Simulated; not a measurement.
Reactions of C₂H₇OSi (`C[Si](C)O`) radical.

Computed with an electronic-structure code on PBE0-D4/def2-TZVP structures; ΔE is electronic, products minus reactants. CCSD(T)/CBS is the MP2 limit (def2-TZVPP, def2-QZVPP) plus CCSD(T) − MP2 in def2-TZVPP, frozen cores. This one scheme is used for every species, atoms too. For atomizations the MP2-based limit and the directly extrapolated one differ by several kJ/mol either way, and by 10 to 25 for some Ge, Se and Sn compounds, so smaller differences from it don't rank the levels. DFT in def2-TZVPP. Open shells (•) are unrestricted, without spin–orbit coupling. Spin–orbit coupling would lower the free atoms: a little for C, O, Si. Each species was taken in one conformer, which may not be the lowest.

| reaction | B2PLYP (kJ/mol) | ωB97M-V (kJ/mol) | LDA (SPW92) (kJ/mol) | MP2/CBS(def2) (kJ/mol) | CCSD(T)/CBS(def2) (kJ/mol) |
| --- | --- | --- | --- | --- | --- |
| `C[Si](C)O`• → `[CH2]C[SiH2]O`• | 89 | 86 | 106 | 100 | 89 |
| `C[Si](C)O`• → `CC[SiH]O`• | 56 | 57 | 55 | 59 | 57 |
| `C[Si](C)O`• → 2 C• + 7 H• + O• + Si• | 4041 | 4086 | 4614 | 4133 | 4085 |
| `C[Si](C)O`• → `[CH2][SiH2]OC`• | 139 | 140 | 173 | 160 | 144 |
| `C[Si](C)O`• → `[CH2][SiH](C)O`• | 40 | 36 | 70 | 49 | 39 |
| `C[Si](C)O`• → `CO[SiH]C`• | 94 | 97 | 96 | 107 | 100 |

Largest T1 diagnostic: 0.013, for `CO[SiH]C`•.

Wall-clock times of runs on species here (11 atoms): PBE0-D4/def2-TZVPP single point (6 runs), 1.3 to 4.2 s each; CCSD(T)/def2-TZVPP single point (6 runs), 3.3 to 20 min each. They ran on 4 threads of various AMD EPYC, Arm Neoverse and Intel Xeon processors (where recorded). Some hosts were shared with other jobs. The program was a development build.
